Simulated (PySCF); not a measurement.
NICS in one family of compounds.

NICS = −σ at a ghost point: NICS(0) at the centroid of the ring atoms, NICS(1) 1 Å to either side along the normal of their mean plane, zz for the tensor component along that normal. Level: GIAO PBE0/pcSseg-1 (PySCF, non-relativistic, gas phase) on the GFN2-xTB geometries, one conformer each. Atom numbers follow the mapped SMILES.

Task: Order these rings by mean NICS(1)zz, lowest (most negative) first (ppm).
A. ring N7–N8–C9–C10–N11 in `[F:1][c:2]1[cH:3][cH:4][cH:5][c:6](-[n:7]2[n:8][cH:9][cH:10][n:11]2)[cH:12]1`
B. ring N4–N5–C6–C7–N9 in `[CH3:1][CH2:2][CH2:3][n:4]1[n:5][cH:6][c:7]([SiH3:8])[n:9]1`
C. ring C2–C3–C4–C5–C11–C12 in `[Cl:1][c:2]1[cH:3][cH:4][c:5](-[n:6]2[n:7][cH:8][cH:9][n:10]2)[cH:11][cH:12]1`
D. ring N4–N5–C6–C7–N12 in `[CH3:1][CH2:2][CH2:3][n:4]1[n:5][cH:6][c:7]([C:8]([F:9])([F:10])[F:11])[n:12]1`

Result: B (-34.3), D (-33.0), A (-30.2), C (-24.1).

| SMILES | ring | NICS(0) | NICS(1) | NICS(1)zz | HOMA | rms pucker (Å) | ring atoms with four or more neighbours |
| --- | --- | --- | --- | --- | --- | --- | --- |
| CCCn1ncc([SiH3])n1 | 5-membered ring with 3 N; formal bonds all aromatic | -13.1 | -13.5 | -34.3 | 0.98 | 0.00 | 0 |
| CCCn1ncc(C(F)(F)F)n1 | 5-membered ring with 3 N; formal bonds all aromatic | -13.7 | -13.4 | -33.0 | 0.99 | 0.00 | 0 |
| Fc1cccc(-n2nccn2)c1 | 5-membered ring with 3 N; formal bonds all aromatic | -11.4 | -12.3 | -30.2 | 0.98 | 0.00 | 0 |
| Clc1ccc(-n2nccn2)cc1 | 6-membered carbocycle; formal bonds all aromatic | -8.6 | -10.1 | -24.1 | 0.99 | 0.00 | 0 |

NICS(0) gives another order. The isotropic NICS(1) gives the same order. HOMA uses Krygowski's 1993 parameters. NICS(1) and NICS(1)zz are means over the two faces.

Timing: 4 timed runs behind this (PBE0/pcSseg-1 NMR shielding; inputs of 18 to 20 atoms) took 48 s to 2.7 min of wall time each, on one thread of Arm Neoverse N1 or Arm Neoverse V1 (where recorded). Some machines were shared with other jobs, which can slow a run.
